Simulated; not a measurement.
Consider the ligand exchange at a Ge–O bond: `C[O][GeH]([CH3])[NH]C(C)(C)C` + H–F → `[CH3][GeH]([F])[NH]C(C)(C)C` + CH₃OH.

Computed with an electronic-structure code on PBE0-D4/def2-TZVP structures; ΔE is electronic, products minus reactants. CCSD(T)/CBS is the MP2 limit (def2-TZVPP, def2-QZVPP) plus CCSD(T) − MP2 in def2-TZVPP, frozen cores. This one scheme is used for every species. DFT in def2-TZVPP. For Ge outer-core shells are correlated without core-valence functions, which leaves a few kJ/mol of doubt a bond. Scalar relativity is left out up to krypton. One conformer a species, not always the lowest.

`C[O][GeH]([CH3])[NH]C(C)(C)C`:

```xyz
26

C     1.114    1.140    2.908
O     0.855    0.279    1.832
Ge    1.107    0.896    0.163
C     3.002    0.882   -0.265
N     0.264   -0.210   -1.007
C    -1.117   -0.681   -0.882
C    -1.991    0.464   -0.389
C    -1.587   -1.121   -2.265
C    -1.211   -1.854    0.095
H     2.189    1.320    3.048
H     0.620    2.116    2.793
H     0.732    0.678    3.823
H     0.493    2.312    0.157
H     3.551    1.514    0.434
H     3.167    1.256   -1.276
H     3.392   -0.134   -0.192
H     0.869   -0.942   -1.354
H    -1.709    0.769    0.623
H    -1.908    1.329   -1.051
H    -3.037    0.152   -0.359
H    -0.951   -1.925   -2.650
H    -1.540   -0.287   -2.967
H    -2.613   -1.496   -2.230
H    -0.595   -2.689   -0.252
H    -0.854   -1.554    1.081
H    -2.241   -2.213    0.184
```

H–F:

Z-matrix (Å, degrees):
```
F
H 1 0.920
```

`[CH3][GeH]([F])[NH]C(C)(C)C`:

Cartesian coordinates in Å:
```
C 0.272 -3.319 -0.798
Ge 0.508 -1.783 0.353
F -0.587 -2.011 1.714
N 0.064 -0.285 -0.569
C -0.111 1.054 -0.001
C -1.502 1.205 0.614
C 0.947 1.288 1.068
C 0.069 2.066 -1.128
H -0.753 -3.350 -1.171
H 0.959 -3.271 -1.644
H 0.464 -4.233 -0.237
H 1.881 -1.648 1.022
H -0.614 -0.462 -1.299
H -1.649 0.472 1.410
H -2.275 1.044 -0.143
H -1.644 2.207 1.030
H 0.874 2.309 1.449
H 1.951 1.144 0.662
H 0.814 0.612 1.917
H -0.067 3.087 -0.763
H 1.066 1.978 -1.564
H -0.666 1.895 -1.921
```

CH₃OH:

Z-matrix (Å, degrees):
```
C
O 1 1.409
H 1 1.097 2 112.4
H 1 1.090 2 107.0 3 -118.5
H 1 1.097 2 112.4 3 123.0
H 2 0.959 1 108.5 3 -61.6
```

Problem. Is it downhill or uphill in electronic energy at CCSD(T)/CBS, and by how much? (Estimate.)

Solution. The calculation gave: Downhill: ΔE = -0.37 eV.

Problem. What do these levels give: PBE-D4, r2SCANh-D4, r2SCAN0-D4, revPBE, BLYP, SCS-MP2/def2-QZVPP? (Estimate.)

Solution. The program gave: PBE-D4 -0.44, r2SCANh-D4 -0.46, r2SCAN0-D4 -0.45, revPBE -0.56, BLYP -0.60, SCS-MP2/def2-QZVPP -0.40 eV.

Largest T1 diagnostic among the species: 0.011.

Leaving LDA and LC-ωPBE aside and taking each functional with its dispersion term where it has one, the values, not all of them listed here, spread over 0.10 eV, from B97M-V to revPBE-D4. LDA lies +0.12 eV from PBE without D4. At CCSD(T), def2-SVP lies −0.08 eV from the extrapolated value and def2-TZVPP +0.01 eV.

Wall times of runs on species here (2 to 26 atoms): PBE0-D4/def2-TZVPP single point (4 runs), 0.15 to 2.3 s each on 2 to 6 threads, plus one NVIDIA H100 GPU for 2 of the runs; PBE-D4/def2-TZVPP single point (4 runs), 0.2 to 2.6 s each on 2 to 6 threads, plus one NVIDIA H100 GPU for 2 of the runs; r2SCAN0-D4/def2-TZVPP single point (4 runs), 0.45 to 4.6 s each on 2 to 6 threads, plus one NVIDIA H100 GPU for 2 of the runs; LC-wPBE/def2-TZVPP single point (2 runs), 2.6 to 4.8 s each on one NVIDIA H100 GPU, with 6 threads; PBE0-D4/def2-TZVP vibrational analysis (2 runs), 1.2 to 29 s each on 2 threads; CCSD(T)/def2-QZVPP single point (2 runs), 0.75 to 87 s each on 2 threads. The processor wasn't recorded. Some GPUs were shared, and the program was a development build.
